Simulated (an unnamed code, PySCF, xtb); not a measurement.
Breaking the Cd1–H2 bond in CdH4Si (SMILES [SiH3][CdH]) (multiplicity 1 held, fragments rigid). Energies count from the point at 1.699 Å.
Geometry at that point (charge 0, multiplicity 1):
```xyz
6

Cd    -0.566    -0.311    -0.080
H     -2.045    -1.121    -0.288
Si     1.635     0.896     0.230
H      2.249     0.594     1.550
H      1.471     2.372     0.154
H      2.626     0.513    -0.810
```

```tsv
level	energy at R = 5.438 Å (kcal/mol)	cost
GFN2-xTB	79.60	-
R-HF/3-21G	132.97	-
U-HF/LANL2DZ	50.77	-
R-HF/def2-TZVPP	129.59	-
U-HF/def2-TZVPP	51.49	-
R-PBE/def2-TZVPP	89.78	×1
U-PBE/def2-TZVPP	68.42	-
R-r2SCAN/def2-TZVPP	98.32	×2
U-r2SCAN/def2-TZVPP	69.95	-
R-B3LYP/LANL2DZ	97.02	-
U-B3LYP/LANL2DZ	64.55	-
R-B3LYP/def2-TZVPP	98.11	×0.7
U-B3LYP/def2-TZVPP	69.99	-
R-wB97X-V/def2-TZVPP	128.77	×2
U-wB97X-V/def2-TZVPP	74.48	-
R-MP2/def2-TZVPP	107.44	-
U-MP2/def2-TZVPP	68.07	-
R-SCS-MP2/def2-TZVPP	100.82	-
U-SCS-MP2/def2-TZVPP	70.38	-
R-CCSD/def2-TZVPP	82.54	-
U-CCSD/def2-TZVPP	69.88	-
R-CCSD(T)/def2-TZVPP	46.73	×8
U-CCSD(T)/def2-TZVPP	70.39	-
CASSCF(2,2)/def2-TZVPP	62.61	-
SC-NEVPT2 on CASSCF(2,2)/def2-TZVPP	68.21	-
FIC-NEVPT4(SD) on CASSCF(2,2)/def2-TZVPP	70.62	-
FIC-MRCISD on CASSCF(2,2)/def2-TZVPP	70.10	-
FIC-MRCISD+Q on CASSCF(2,2)/def2-TZVPP	71.49	-
```

The rows run from 46.73 (R-CCSD(T)/def2-TZVPP) to 132.97 kcal/mol (R-HF/3-21G). At this distance restricted coupled cluster has broken down: R-CCSD ends too high (82.54) and R-CCSD(T) far too low (46.73) beside U-CCSD(T) (70.39) and FIC-MRCISD+Q (71.49), which is a failure of the method on a closed-shell reference and not the bond's true energy. In def2-TZVPP the value moves U-HF 51.49, U-MP2 68.07, U-CCSD 69.88, U-CCSD(T) 70.39, a shift of 18.90 from U-HF to U-CCSD(T). The 4 U-functionals in def2-TZVPP without D3 or D4 span 6.05, from U-PBE to U-wB97X-V.

R- and RO- levels are restricted; in cc, def2 and unpolarised 6-31G sets they are followed outwards from rest. Unrestricted levels (U-) break spin symmetry where that is lower. Active spaces are followed from a long bond inwards. Levels need not reach the same state.

Frozen-core correlation. Rows in 3-21G, LANL2DZ carry no dispersion term and start afresh at each structure; the Pople sets are all-electron and without relativity. LANL2DZ brings its own core potentials from Na on.

Doubts at one or more of the structures used: a restricted determinant that unrestricted orbitals would lower (R-HF/3-21G, R-HF/def2-TZVPP, R-PBE/def2-TZVPP, R-r2SCAN/def2-TZVPP, R-B3LYP/def2-TZVPP, R-wB97X-V/def2-TZVPP, R-MP2/def2-TZVPP, R-SCS-MP2/def2-TZVPP, R-CCSD/def2-TZVPP, R-CCSD(T)/def2-TZVPP); a spin-contaminated determinant (U-HF/LANL2DZ, U-HF/def2-TZVPP, U-PBE/def2-TZVPP, U-r2SCAN/def2-TZVPP, U-B3LYP/LANL2DZ, U-B3LYP/def2-TZVPP, U-wB97X-V/def2-TZVPP, U-MP2/def2-TZVPP, U-SCS-MP2/def2-TZVPP, U-CCSD/def2-TZVPP, U-CCSD(T)/def2-TZVPP); other coupled-cluster roots lie near (R-CCSD/def2-TZVPP, R-CCSD(T)/def2-TZVPP); T1 above 0.05 (R-CCSD/def2-TZVPP, R-CCSD(T)/def2-TZVPP).

Programs: the unnamed code with Gaussian orbitals; PySCF for 3-21G rows, LANL2DZ rows; xtb for the GFN methods. Each number belongs to the level named beside it. In def2 rows elements past Kr take small-core potentials, without spin–orbit coupling. The GFN methods have no spin term and hold the electronic entropy of 300 K.

Costs are rough ratios of core time to R-PBE/def2-TZVPP (about 5 s over the structures, on one shared machine); a dash marks a level with no comparable run of its own.
